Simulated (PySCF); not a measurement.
The scaffold silaethenyl-X carries different groups X. Isolated molecules, 0 K electronic values unless said otherwise. One relaxed conformer stands for each flexible species; it need not be the lowest. Strings in code marks are SMILES.

Level of theory: ωB97X-D3(BJ)/def2-TZVP // PBE0-D3(BJ)/def2-TZVP run with PySCF. All candidates: neutral, multiplicity 1. Delta-SCF ions had no search for a lower state. Excitations are Tamm–Dancoff values on a coarser integration grid. The basis has no diffuse functions, so Rydberg states are missing or too high.

```yaml
vertical ionisation energy (Delta-SCF): 8.91 eV
S1 excitation (TDA): 5.56 eV
HOMO: -8.96 eV
```

**Question.** Say which member has these values.
A) `C=[SiH]F`
B) `C=[SiH]C(C)C` (C–Si–C–C torsion 125°)
C) `C=[SiH]CF` (C–Si–C–F torsion 128°)
D) `C=[SiH]NC` (C–Si–N–C torsion 0°)

**Answer.** A, `C=[SiH]F`. The others give `C=[SiH]CF` (C–Si–C–F torsion 128°): 8.74 eV, 5.65 eV, -8.91 eV; `C=[SiH]NC` (C–Si–N–C torsion 0°): 7.68 eV, 5.53 eV, -7.89 eV; `C=[SiH]C(C)C` (C–Si–C–C torsion 125°): 8.19 eV, 5.70 eV, -8.48 eV
